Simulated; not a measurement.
A set of 12 reactions (isomerisation), with CCSD(T)/CBS values in kJ/mol:

| reaction | ΔE |
| --- | --- |
| `[AlH2][O]B1CC1` → `O[CH2][Al]1[BH][CH2]1` | 320.0 |
| `C[SiH2][SiH](C)F` → `C[SiH](C)[SiH2]F` | 8.1 |
| `O=COC[SiH3]` → `O=CC[SiH2]O` | -159.9 |
| `C#C[SiH2]CN` → `C[SiH](C)C#N` | -227.4 |
| `[CH3][Zn][CH2]F` → `C[CH](F)[ZnH]` | 24.2 |
| `C#CCCC` → `C=C1CCC1` | -23.5 |
| `CC#CCCC` → `C1CC1C1CC1` | 28.8 |
| `ClC[SiH2][TeH]` → `[SiH3][Te]CCl` | 42.5 |
| `CC(C)C(C)S` → `CCCCSC` | 13.0 |
| `C[SiH2]SC#N` → `C1=N[SiH2]CS1` | 3.0 |
| `N=C(F)CCl` → `C/N=C(/F)Cl` | 33.3 |
| `CC(O)(O)S` → `CSC(O)O` | 23.3 |

Program: an electronic-structure code. Geometries: PBE0-D4/def2-TZVP. ΔE: electronic, gas phase. CCSD(T)/CBS adds triple-zeta CCSD(T) − MP2 to the extrapolated MP2 energy (def2 sets, frozen cores). This one scheme is used for every species. Functionals use def2-TZVPP. B3LYP here is the variant with VWN-RPA as its local correlation; programs differ in this. Elements past krypton have def2 core potentials. For Te outer-core shells are correlated without core-valence functions, which leaves a few kJ/mol of doubt a bond. Scalar relativity is left out up to krypton. Each species was taken in one conformer, which may not be the lowest. Close contacts that the SMILES don't draw, and that count in the energies: H···Al 1.99 Å in `O[CH2][Al]1[BH][CH2]1`.

(1) Give the mean, mean absolute and largest difference (level minus CCSD(T)/CBS, kJ/mol) for: PBE-D4, r2SCAN-D4, ωB97X-V, r2SCAN, PBE0, B3LYP, HF/def2-TZVPP, MP2/def2-TZVPP, SCS-MP2/def2-TZVPP, CCSD/def2-TZVPP, HF/def2-QZVPP, SCS-MP2/def2-QZVPP, HF/CBS(def2), MP2/CBS(def2). (Best estimate.)

The largest T1 diagnostic in the set is 0.015, for `C1=N[SiH2]CS1` (customary mark 0.02).

CCSD(T)/CBS is a level of theory with its own doubt, and the functionals carry their triple-zeta basis error, so these figures describe this set and don't rank the functionals.

Results:

(1) The program gave:
```tsv
level	mean	mean absolute	largest
PBE-D4	-8.1	12.3	-31.7
r2SCAN-D4	-4.8	7.7	-18.6
ωB97X-V	-3.3	9.3	-29.4
r2SCAN	-4.7	7.7	-18.2
PBE0	-7.0	10.4	-30.0
B3LYP	1.0	6.7	15.1
HF/def2-TZVPP	9.2	16.0	76.3
MP2/def2-TZVPP	0.1	5.1	-11.2
SCS-MP2/def2-TZVPP	2.1	5.2	18.5
CCSD/def2-TZVPP	1.7	4.4	14.2
HF/def2-QZVPP	9.2	15.8	78.4
SCS-MP2/def2-QZVPP	2.1	5.0	17.6
HF/CBS(def2)	9.2	15.8	78.7
MP2/CBS(def2)	-0.1	4.5	-10.0
```

Wall-clock times of runs on species here (8 to 18 atoms): PBE-D4/def2-TZVPP single point (24 runs), 1 to 12 s each on 2 to 4 threads, plus one NVIDIA H100 GPU for 4 of the runs; wB97X-V/def2-TZVPP single point (24 runs), 2.5 to 18 s each on 2 to 4 threads, plus one NVIDIA H100 GPU for 4 of the runs; PBE0-D4/def2-TZVP relaxation (24 runs), 9 to 58 s each on 2 to 4 threads, plus one NVIDIA H100 GPU for 5 of the runs; PBE0-D4/def2-TZVP vibrational analysis (10 runs), 1.8 to 6.3 min each on 2 to 4 threads, plus one NVIDIA H100 GPU for 2 of the runs. They ran on various AMD EPYC, Arm Neoverse and Intel Xeon processors (where recorded). Some hosts and some GPUs were shared, and the program was a development build.
